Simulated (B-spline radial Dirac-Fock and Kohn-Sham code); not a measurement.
# Form factor and incoherent scattering function of No⁵⁴⁺

System: the No⁵⁴⁺ ion, [Kr] 4d10 4f2.

Method: relativistic Hartree-Fock (Dirac-Fock) wave functions, averaged over the configuration. Computed with a radial finite-basis atomic code. f₀ is the Fourier transform of the spherical electron density, S the Waller-Hartree incoherent function, and s = sin θ/λ.

```csv
s (Å⁻¹),f₀,S
0,48.000,0.000
0.05,47.963,0.030
0.1,47.851,0.118
0.15,47.665,0.265
0.2,47.406,0.469
0.25,47.078,0.726
0.3,46.680,1.035
0.35,46.217,1.392
0.4,45.692,1.794
0.45,45.108,2.236
0.5,44.469,2.715
0.6,43.042,3.764
0.7,41.449,4.907
0.8,39.728,6.111
0.9,37.917,7.346
1,36.056,8.589
1.1,34.181,9.821
1.2,32.324,11.028
1.4,28.777,13.341
1.6,25.587,15.506
1.8,22.847,17.532
2,20.576,19.436
2.5,16.651,23.689
3,14.276,27.174
3.5,12.465,29.923
4,10.803,32.102
5,7.941,35.407
6,6.106,37.878
```

f₀ starts at the number of electrons, 48, and has fallen to half at s ≈ 1.72 Å⁻¹. The sum of ⟨r²⟩ over the electrons is 2.032 bohr².
